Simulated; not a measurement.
Values are calculated unless marked as measured or tabulated.
Numerical settings for the francium ion Fr+, [Rn]. Code: a radial shooting solver on a logarithmic mesh with Libxc functionals. Model: scalar-relativistic Kohn-Sham, r2SCAN, spin-polarised, spherical densities, finite nucleus; meta-GGA in the generalised Kohn-Sham scheme; Fermi nuclear charge, rms radius 5.6951 fm. The defaults (mesh step 0.008 in ln r, mesh end at 40 bohr or more with all orbitals vanishing there, Anderson mixing 0.5 over 9 steps, residual threshold near 1e-9 with the energy settled to 1e-9 hartree or 1e-11 of itself, here a cap of 84 iterations) give E = -24251.170 hartree and 6p at -17.816 eV in 11 iterations. Run on one thread of a shared host, so times are rough (Arm Neoverse V1): 0.28 s of CPU time, 0.28 s wall, 11 iterations on 2360 mesh points. Changes against that run (0 stands for a change within the tolerance of the run):

setting	iterations	converged	E (mhartree)	e(6p) (meV)	CPU (s)
mesh step in ln r 0.05	10	yes	+5.38	+0.0865	0.06
mesh step in ln r 0.005	11	yes	0	0	0.43
mesh step in ln r 0.03	10	yes	+0.235	+0.067	0.08
mesh end (bohr) 8	11	yes	+0.109	+5.23	0.26
mesh end (bohr) 3	11	yes	+2.28e+03	+1.76e+04	0.25
residual threshold 1e-16	84	no	0	-0.056	0.85
residual threshold 0.001	10	yes	0	+0.0674	0.26
mixing 0.2	12	yes	0	-0.0811	0.3
linear mixing, mixing 0.8	33	yes	0	-0.0475	0.73
linear mixing, mixing 1	84	no	+1.05e+06	+1.62e+04	4.8
mixing history 3	12	yes	0	-0.039	0.29
iteration cap 8	8	no	+0.00341	+0.221	0.2

Settings that end as converged yet miss the energy by more than 1 mhartree: mesh step in ln r 0.05 (+0.00538 hartree); mesh end (bohr) 3 (+2.28 hartree). A mesh that ends early acts as a hard wall.
